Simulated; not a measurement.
Question: The mean radii <r> (bohr) of the occupied orbitals of an atom or ion are listed with their occupations. Method: Dirac Kohn-Sham, PBE, spin-unpolarised, spherical densities, finite nucleus; Fermi nuclear charge, rms radius of each element as measured or else 0.836 A^(1/3) + 0.57 fm; computed with a radial shooting solver on a logarithmic mesh with Libxc functionals.

orbital  occ.      <r>
1s1/2       2  0.01481
2s1/2       2  0.06149
2p1/2       2  0.05011
2p3/2       4  0.05967
3s1/2       2   0.1599
3p1/2       2   0.1506
3p3/2       4   0.1679
3d3/2       4   0.1453
3d5/2       6   0.1505
4s1/2       2   0.3501
4p1/2       2   0.3495
4p3/2       4   0.3849
4d3/2       4   0.3850
4d5/2       6   0.3960
4f5/2       6   0.3944
4f7/2       8   0.4001
5s1/2       2   0.7509
5p1/2       2   0.7893
5p3/2       4   0.8719
5d3/2       4    1.017
5d5/2       6    1.049
6s1/2       2    1.765
6p1/2       2    2.044
6p3/2       4    2.323

Name the element and its charge. Open shells, if any, are shared by 2j + 1.

Answer: Z = 87, francium, charge +1: Fr+ in [Rn]. The 1s radius gives Z: for a bare nucleus <r> = (2 gamma + 1)/(2Z) with gamma = sqrt(1 - (Z/c)^2), 0.01463 bohr for Z = 87, and screening makes it slightly larger (0.01481 here). The occupations add up to 86, and the charge is Z minus that.

The calculation behind this took 0.22 s of wall time on one thread (processor not recorded).
